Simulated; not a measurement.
A made-up structure of CH6B2O, singlet:

B1  (-1.312, 0.932, -0.580)
B2  (1.143, 0.357, -1.287)
C3  (0.417, -0.767, 0.899)
O4  (0.166, 0.157, -0.356)
H5  (-2.218, 0.417, -1.175)
H6  (-1.548, 2.009, -0.107)
H7  (-0.357, -1.536, 0.992)
H8  (1.390, -1.271, 0.883)
H9  (0.363, -0.177, 1.820)
H10  (2.113, -0.213, -1.051)
(Å)

It is relaxed with PBE-D4/def2-SVP and then PBE0-D4/def2-TZVP. Atoms count as bonded within 1.22 times the sum of their covalent radii (H–H: 0.88 Å). The end point is not checked to be a true minimum.

Q: Does its bonding change? (Judge from chemistry; the calculation decides.)

A: By the calculation: Yes. Formed: B1–B2; broken: B1–O4.

Where it ends: The first stage lowers the energy by 3.69 eV in 19 steps. It ends as CH₆B₂O ([BH2][BH][O][CH3]):
```xyz
10
angstrom
B -1.0823 1.3327 -1.3333
B 0.0094 0.3421 -0.5434
C 0.6578 -1.1089 1.2803
O -0.2722 -0.2736 0.6207
H -1.8262 0.9144 -2.1769
H -1.1099 2.5189 -1.1550
H 0.2260 -2.1063 1.3860
H 1.5954 -1.1733 0.7206
H 0.8535 -0.7051 2.2759
H 1.1067 0.1660 -1.0364
```

Labels in which every atom is bracketed show which atoms are joined, not bond orders.

For scale, one of the runs: PBE0-D4/def2-TZVP relaxation, 160 basis functions, launched by `dft run in.yaml --threads 2 --pin off --events-out ev --progress --plain --max-ram 4352MiB`. The run took about 18 s on 2 CPU threads of an INTEL XEON PLATINUM 8581C (shared host).

Hardware for the timed runs behind this: 2 threads of Intel Xeon Platinum 8581C. The machines were shared, and the program was a development build.
